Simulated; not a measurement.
C7H14O can be A, `C[C@H]1CC[C@H](O)CC1`, or B, `C[C@@H]1CCC[C@@H](O)C1`.

Calculated with an electronic-structure code (gas phase, PBE0-D4/def2-TZVP geometries, no zero-point term in ΔE). CCSD(T)/CBS adds triple-zeta CCSD(T) − MP2 to the extrapolated MP2 energy (def2 sets, frozen cores). DFT in def2-TZVPP. B3LYP here is the variant with VWN-RPA as its local correlation; programs differ in this. One conformer a species, not always the lowest.

**Question.** Which is lower in electronic energy at CCSD(T)/CBS, and by how much? (Estimate.)

**Answer.** The calculation gave: A, by 3.4 kJ/mol.

**Question.** Give E(B) − E(A) in kJ/mol with B3LYP-D4, CCSD(T)/def2-SVP, HF/def2-TZVPP, B2PLYP, MP2/def2-TZVPP, PBE-D4, BLYP-D4. (Estimate.)

**Answer.** Computed: B3LYP-D4 3.5, CCSD(T)/def2-SVP 2.2, HF/def2-TZVPP 7.3, B2PLYP 4.8, MP2/def2-TZVPP 3.2, PBE-D4 3.2, BLYP-D4 2.8. None reverses the order clearly.

Largest T1 diagnostic: 0.010.

In def2-TZVPP, CCSD(T) changes the Hartree–Fock value by −4.1 kJ/mol (the triples alone add −0.6 kJ/mol) and MP2 changes it by −4.1 kJ/mol. Leaving LDA and LC-ωPBE aside and taking each functional with its dispersion term where it has one, the values, not all of them listed here, spread over 2.5 kJ/mol, from revPBE-D4 to B2PLYP.

Wall times of runs on species here (22 atoms): PBE0-D4/def2-TZVPP single point (2 runs), 2.1 to 2.4 s each; CCSD(T)/def2-TZVPP single point (2 runs), 25 to 39 s each. They ran on one NVIDIA H100 GPU, with 2 threads of AMD EPYC 7R13. The hosts and some GPUs were shared, so the times are rough. The program was a development build.
